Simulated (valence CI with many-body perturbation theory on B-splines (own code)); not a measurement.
## Energy levels of Fr⁵⁵⁺

Level of theory: valence CI with perturbative core correlation (CI+MBPT): four valence electrons over a frozen Dirac-Fock core [Ar] 3d10, radial functions for each j: 11 s, 11 p, 10 d, 8 f, 5 g, 2 h, with the one-electron correlation potential Σ1 (screened to all orders), the two-electron term Σ2, the three-electron term Σ3, Breit, model QED; selected single and double excitations, second order for the rest, scaled by the run's own slope (own B-spline code, finite nucleus).

No measured spectrum was set against this ion. As an estimate, large intervals hold to a few tenths of a per cent, small ones and those within an open d or f shell to about a per cent. Among the levels kept, up to 430 cm⁻¹ of a level comes from second order outside the variational space, and about a tenth of that is noise between levels of different J, which matters for small intervals.

Levels 136 to 180 of 183, with energies above the lowest level, (4s^2 4p1/2^2) J=0. "Leading %" is the weight of the configuration and term that name the level; weights of strongly mixed levels are sums over their largest components and can fall short, so below about 35 % the name and the second component can differ from the true leading terms, or belong to a minority configuration. In the jj column 3d3/2^4 stands for four electrons in 3d with j = 3/2. Lifetimes count E1, E2, E3, M1 and M2 decay at the calculated energies, and are blank where another channel may lead or the interval is too uncertain; long ones can be off by a factor of two.

| No. | Configuration | Term | J | E (eV) | Leading % | Second component | Lifetime | Leading jj |
| --- | --- | --- | --- | --- | --- | --- | --- | --- |
| 136 | 4s 4p2 4f | 5G° | 5 | 1060.6 | 55 | 26 % 4s 4p2 4f 5F° | 2.02 ps | 4s 4p1/2 4p3/2 4f7/2 (88 %) |
| 137 | 4s 4p2 4f | 3F° | 2 | 1062.1 | 12 | 11 % 4s 4p 4d2 5S° | 285 fs | 4s 4p1/2 4d3/2 4d5/2 (62 %) |
| 138 | 4s 4p2 4f | 5D° | 3 | 1064.0 | 33 | 22 % 4s 4p2 4f 3G° | 712 fs | 4s 4p1/2 4p3/2 4f5/2 (41 %) |
| 139 | 4s 4p2 4f | 3G° | 5 | 1064.9 | 41 | 27 % 4s 4p2 4f 5F° | 1.16 ps | 4s 4p1/2 4p3/2 4f5/2 (47 %) |
| 140 | 4s 4p2 4f | 3F° | 3 | 1065.3 | 25 | 15 % 4s 4p2 4f 3D° | 576 fs | 4s 4p1/2 4p3/2 4f5/2 (40 %) |
| 141 | 4s 4p2 4f | 3D° | 1 | 1065.4 | 23 | 23 % 4s 4p2 4f 5D° | 590 fs | 4s 4p1/2 4p3/2 4f5/2 (68 %) |
| 142 | 4s 4p2 4f | 3D° | 2 | 1067.5 | 24 | 11 % 4s 4p2 4f 5F° | 424 fs | 4s 4p1/2 4p3/2 4f5/2 (53 %) |
| 143 | 4s 4p2 4f | 3P° | 0 | 1067.6 | 58 | 40 % 4s 4p2 4f 5D° | 1.44 ps | 4s 4p1/2 4p3/2 4f5/2 (96 %) |
| 144 | 4s 4p 4d2 | 5D° | 4 | 1069.8 | 24 | 16 % 4s 4p2 4f 3F° | 519 fs | 4s 4p1/2 4p3/2 4f5/2 (43 %) |
| 145 | 4s 4p2 4f | 3P° | 1 | 1070.0 | 18 | 13 % 4s 4p2 4f 5D° | 276 fs | 4s 4p1/2 4d3/2 4d5/2 (58 %) |
| 146 | 4s 4p2 4f | 3G° | 3 | 1070.9 | 56 | 28 % 4s 4p2 4f 3D° | 473 fs | 4s 4p1/2 4p3/2 4f5/2 (72 %) |
| 147 | 4s 4p2 4f | 3D° | 2 | 1071.5 | 22 | 14 % 4s 4p2 4f 3F° | 1.12 ps | 4s 4p1/2 4p3/2 4f7/2 (76 %) |
| 148 | 4s 4p2 4d | 3P | 0 | 1071.6 | 58 | 34 % 4s 4p2 4d 1S | 521 fs | 4s 4p3/2^2 4d5/2 (78 %) |
| 149 | 4s 4p2 4f | 3H° | 6 | 1072.3 | 60 | 38 % 4s 4p2 4f 5G° | 2.82 ps | 4s 4p1/2 4p3/2 4f7/2 (98 %) |
| 150 | 4s 4p2 4f | 3F° | 4 | 1072.5 | 29 | 17 % 4s 4p2 4f 1G° | 1.09 ps | 4s 4p1/2 4p3/2 4f7/2 (73 %) |
| 151 | 4s 4p2 4d | 3P | 1 | 1073.4 | 39 | 23 % 4s 4p2 4d 1P | 481 fs | 4s 4p3/2^2 4d5/2 (96 %) |
| 152 | 4s 4p2 4d | 3D | 3 | 1074.4 | 48 | 21 % 4s 4p2 4d 1F | 643 fs | 4s 4p3/2^2 4d5/2 (95 %) |
| 153 | 4s 4p2 4f | 3G° | 5 | 1075.1 | 41 | 14 % 4s 4p2 4f 1H° | 1.90 ps | 4s 4p1/2 4p3/2 4f7/2 (54 %) |
| 154 | 4s 4p2 4f | 3F° | 2 | 1077.3 | 60 | 6 % 4s 4p2 4f 5G° | 378 fs | 4s 4p1/2 4p3/2 4f5/2 (90 %) |
| 155 | 4s 4p2 4f | 3F° | 2 | 1078.7 | 33 | 14 % 4s 4p2 4f 3D° | 425 fs | 4s 4p1/2 4p3/2 4f5/2 (57 %) |
| 156 | 4s 4p2 4f | 1F° | 3 | 1078.8 | 45 | 17 % 4s 4p2 4f 3F° | 1.35 ps | 4s 4p1/2 4p3/2 4f7/2 (74 %) |
| 157 | 4s 4p2 4f | 3H° | 4 | 1079.1 | 27 | 18 % 4s 4p2 4f 3F° | 619 fs | 4s 4p1/2 4p3/2 4f5/2 (52 %) |
| 158 | 4s 4p2 4d | 3D | 3 | 1082.2 | 73 | 8 % 4s 4p2 4d 3F | 365 fs | 4s 4p3/2^2 4d5/2 (98 %) |
| 159 | 4s 4p2 4f | 3D° | 1 | 1083.1 | 56 | 19 % 4s 4p2 4f 3P° | 456 fs | 4s 4p1/2 4p3/2 4f5/2 (76 %) |
| 160 | 4s 4p2 4f | 1D° | 2 | 1084.5 | 46 | 18 % 4s 4p2 4f 3F° | 1.23 ps | 4s 4p1/2 4p3/2 4f7/2 (77 %) |
| 161 | 4s 4p2 4f | 3D° | 3 | 1085.1 | 51 | 7 % 4s 4p2 4f 5G° | 412 fs | 4s 4p1/2 4p3/2 4f7/2 (58 %) |
| 162 | 4s 4p2 4d | 3F | 4 | 1085.8 | 62 | 18 % 4s 4p2 4d 1G | 259 fs | 4s 4p3/2^2 4d5/2 (97 %) |
| 163 | 4s 4p2 4f | 1P° | 1 | 1086.9 | 48 | 31 % 4s 4p2 4f 3D° | 1.26 ps | 4s 4p1/2 4p3/2 4f7/2 (70 %) |
| 164 | 4s 4p2 4d | 3D | 2 | 1087.1 | 34 | 30 % 4s 4p2 4d 1D | 511 fs | 4s 4p3/2^2 4d5/2 (93 %) |
| 165 | 4s 4p2 4f | 1G° | 4 | 1088.2 | 31 | 11 % 4s 4p2 4f 3G° | 630 fs | 4s 4p1/2 4p3/2 4f7/2 (69 %) |
| 166 | 4s 4p2 4f | 1H° | 5 | 1089.4 | 37 | 29 % 4s 4p2 4f 3G° | 630 fs | 4s 4p1/2 4p3/2 4f7/2 (89 %) |
| 167 | 4s 4p2 4f | 3P° | 2 | 1090.3 | 20 | 16 % 4s 4p2 4f 3D° | 577 fs | 4s 4p1/2 4p3/2 4f7/2 (53 %) |
| 168 | 4s 4p2 4f | 3F° | 4 | 1090.5 | 37 | 28 % 4s 4p2 4f 3G° | 443 fs | 4s 4p1/2 4p3/2 4f7/2 (83 %) |
| 169 | 4s 4p2 4f | 1F° | 3 | 1090.9 | 16 | 9 % 4s 4p2 4f 3G° | 379 fs | 4s 4p1/2 4p3/2 4f5/2 (35 %) |
| 170 | 4s 4p2 4d | 1D | 2 | 1093.1 | 40 | 24 % 4s 4p2 4d 3D | 373 fs | 4s 4p3/2^2 4d5/2 (97 %) |
| 171 | 4s 4p2 4f | 3F° | 3 | 1094.0 | 23 | 10 % 4s 4p2 4f 1F° | 457 fs | 4s 4p1/2 4p3/2 4f7/2 (64 %) |
| 172 | 4s 4p2 4d | 3D | 3 | 1095.8 | 49 | 20 % 4s 4p2 4d 1F | 250 fs | 4s 4p3/2^2 4d5/2 (94 %) |
| 173 | 4s 4p 4d2 | 3F° | 4 | 1097.2 | 16 | 11 % 4s 4p 4d2 5D° | 509 fs | 4s 4p1/2 4d5/2^2 (56 %) |
| 174 | 4s 4p2 4f | 3P° | 2 | 1100.1 | 16 | 11 % 4s 4p 4d2 3D° | 634 fs | 4s 4p1/2 4d5/2^2 (55 %) |
| 175 | 4s 4p2 4d | 1P | 1 | 1101.7 | 35 | 19 % 4s 4p2 4d 3P | 232 fs | 4s 4p3/2^2 4d5/2 (95 %) |
| 176 | 4s 4p 4d2 | 5G° | 5 | 1102.3 | 15 | 14 % 4s 4p 4d2 3H° | 719 fs | 4s 4p1/2 4d5/2^2 (66 %) |
| 177 | 4s 4p 4d2 | 3F° | 3 | 1107.1 | 19 | 11 % 4s 4p 4d2 1F° | 597 fs | 4s 4p1/2 4d5/2^2 (64 %) |
| 178 | 4s 4p 4d2 | 3P° | 0 | 1107.6 | 75 | 16 % 4s 4p 4d2 5D° | 809 fs | 4s 4p1/2 4d5/2^2 (96 %) |
| 179 | 4s 4p2 4d | 1D | 2 | 1110.8 | 39 | 24 % 4s 4p2 4d 3P | 198 fs | 4s 4p3/2^2 4d5/2 (94 %) |
| 180 | 4s 4p 4d2 | 3F° | 2 | 1111.2 | 22 | 18 % 4s 4p 4d2 1D° | 698 fs | 4s 4p1/2 4d5/2^2 (83 %) |

Where two levels of one J and parity lie close, their mixing, g and order are uncertain.

The calculation behind this took 2.5 min of wall time on one thread of Arm Neoverse V1. The host was shared with other jobs, which can slow a run.
